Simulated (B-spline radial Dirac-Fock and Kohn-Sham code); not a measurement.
Model: Dirac-Fock ΔSCF + Breit + QED. Program: a radial B-spline solver. Free atoms and ions in their tabulated ground configurations, energies from the vacuum level.

Question: Order these levels by binding energy, lowest first.
A. Er⁺ 4d5/2
B. Sm 4p1/2
C. Cm⁶⁺ 5d5/2
D. Pu⁷⁺ 5p1/2
E. Hs³⁺ 5d5/2
F. Sm⁶⁺ 4d5/2

Answer: A (183.8 eV), C (207.8 eV), F (227.2 eV), E (262.5 eV), B (288.5 eV), D (388.2 eV).

Question: Order these levels by binding energy, lowest first.
A. Ac⁶⁺ 4s
B. Cs⁷⁺ 3s
C. Fr⁵⁺ 4p1/2
D. Rf³⁺ 4f7/2
E. Sb⁴⁺ 3d3/2
F. Cs³⁺ 3d5/2

Answer: E (591.7 eV), D (728.2 eV), F (764.0 eV), C (1072.7 eV), B (1321.0 eV), A (1350.5 eV).

Question: Order these levels by binding energy, lowest first.
A. Cs⁵⁺ 4d3/2
B. Mt⁷⁺ 5d5/2
C. At⁺ 5s
D. Es³⁺ 5p3/2
E. Cf³⁺ 5p3/2
F. Si²⁺ 2s

Answer: A (143.9 eV), F (185.6 eV), C (216.2 eV), E (295.8 eV), D (305.6 eV), B (335.8 eV).

Values without a named source are computed, but for edge energies of neutral atoms, which are taken from tables.
